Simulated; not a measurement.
# Match the barriers

Saddle point of CH$_{10}$FNSi, singlet (CH₆Si ([CH3][SiH3]) + NH₃ + HF → SiH₃F ([F][SiH3]) + CH₄ + NH₃; bonds formed: Si1–F7, C2–H8, H6–N9; bonds broken: Si1–C2, H6–F7, H8–N9), PBE0-D4/def2-TZVP structure:

| atom | x (Å) | y (Å) | z (Å) |
| --- | --- | --- | --- |
| Si1 | -1.3920 | -0.0367 | -0.1707 |
| C2 | 0.0745 | 0.0880 | 1.3182 |
| H3 | -1.1228 | -0.7611 | -1.4645 |
| H4 | -1.7721 | -1.2935 | 0.6099 |
| H5 | -2.6996 | 0.6634 | 0.0046 |
| H6 | 1.0925 | 0.6399 | -1.4766 |
| F7 | -0.6696 | 1.4036 | -0.7899 |
| H8 | 0.7396 | -0.1375 | 0.0483 |
| N9 | 1.5054 | -0.1427 | -0.9682 |
| H10 | 0.8532 | 0.8453 | 1.4753 |
| H11 | 0.3008 | -0.8342 | 1.8539 |
| H12 | -0.7908 | 0.5282 | 1.8386 |
| H13 | 1.3975 | -0.9896 | -1.5135 |
| H14 | 2.4833 | 0.0268 | -0.7654 |

Basis: def2-TZVPP, with def2-QZVPP for the basis limit; cores frozen in the correlated methods. Extrapolation: Hartree–Fock as exp(−7.88 √X), correlation as X^−2.97. Four methods, as single points on the PBE0-D4 structures, gave these electronic barriers from the start structure: 1.550, 1.737, 1.953, 2.508 eV.

The methods were, in alphabetical order, BHLYP-D4, BLYP-D4, HF, r2SCAN-D4. Which gave which? (Judge from chemistry; the calculation decides.)

The calculation gives: r2SCAN-D4 1.550; BLYP-D4 1.737; BHLYP-D4 1.953; HF 2.508 eV. For comparison, CCSD(T) at an estimated basis limit (MP2 extrapolated from triple and quadruple zeta, plus CCSD(T) − MP2 in triple zeta) gives 1.821 eV.

T1 diagnostic: at most 0.011.

Labels in which every atom is bracketed show which atoms are joined, not bond orders.

For scale, one of the runs: CCSD(T)/def2-TZVPP, 275 basis functions, launched by `dft run in.yaml --threads 8 --pin off --events-out ev --progress --plain --max-ram 19148MiB`. Time: 65 s of wall clock on 8 CPU threads of an Intel Xeon Platinum 8375C; the host was shared. Peak host memory: 7.6 GiB.
